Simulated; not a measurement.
Program: an electronic-structure code. Geometries: PBE0-D4/def2-TZVP. ΔE: electronic, gas phase. CCSD(T)/CBS adds triple-zeta CCSD(T) − MP2 to the extrapolated MP2 energy (def2 sets, frozen cores). Functionals use def2-TZVPP. B3LYP here is the variant with VWN-RPA as its local correlation; programs differ in this. HSE06 is defined as in plane-wave codes. One conformer a species, not always the lowest.

Consider the cleavage of the Si–Si bond: `C[SiH2][SiH](C)F` + `CC=N` → `C/C=N\[SiH2]C` + `C[SiH2]F`.

| level | ΔE (kJ/mol) | difference from CCSD(T)/CBS |
| --- | --- | --- |
| LDA (SPW92) | -36.8 | 8.6 |
| PBE-D4 | -29.4 | 16.0 |
| BLYP-D4 | -43.9 | 1.5 |
| r2SCANh-D4 | -43.7 | 1.7 |
| r2SCAN0-D4 | -44.9 | 0.5 |
| HSE06-D4 | -34.2 | 11.2 |
| CAM-B3LYP-D4 | -50.5 | -5.1 |
| ωB97X-V | -42.7 | 2.7 |
| B3LYP | -46.4 | -1.0 |
| r2SCAN0 | -44.9 | 0.5 |
| HSE06 | -34.4 | 11.0 |
| MP2/def2-SVP | -47.8 | -2.4 |
| CCSD/def2-SVP | -39.5 | 5.9 |
| SCS-MP2/def2-TZVPP | -55.1 | -9.7 |
| CCSD(T)/def2-TZVPP | -44.6 | 0.8 |
| CCSD/CBS(def2) | -46.8 | -1.4 |
| CCSD(T)/CBS | -45.4 | 0 |

Largest T1 diagnostic among the species: 0.012.

At CCSD(T), def2-SVP lies +6.7 kJ/mol from the extrapolated value and def2-TZVPP +0.8 kJ/mol. From BLYP to BHLYP (50 % exact exchange), in def2-TZVPP and without D4, ΔE moves by −11.1 kJ/mol.

CCSD(T)/CBS has its own doubt, a few kJ/mol and more with outer-core shells, so smaller differences from it don't rank the levels.

Wall times of runs on species here (8 to 14 atoms): BLYP-D4/def2-TZVPP single point (4 runs), 0.85 to 2.6 s each on 2 to 4 threads; CCSD(T)/def2-TZVPP single point (4 runs), 1.9 s to 5.1 min each on 2 to 4 threads, plus one NVIDIA H100 GPU for one of the runs. They ran on various AMD EPYC and Arm Neoverse processors (where recorded). Some hosts and some GPUs were shared, and the program was a development build.
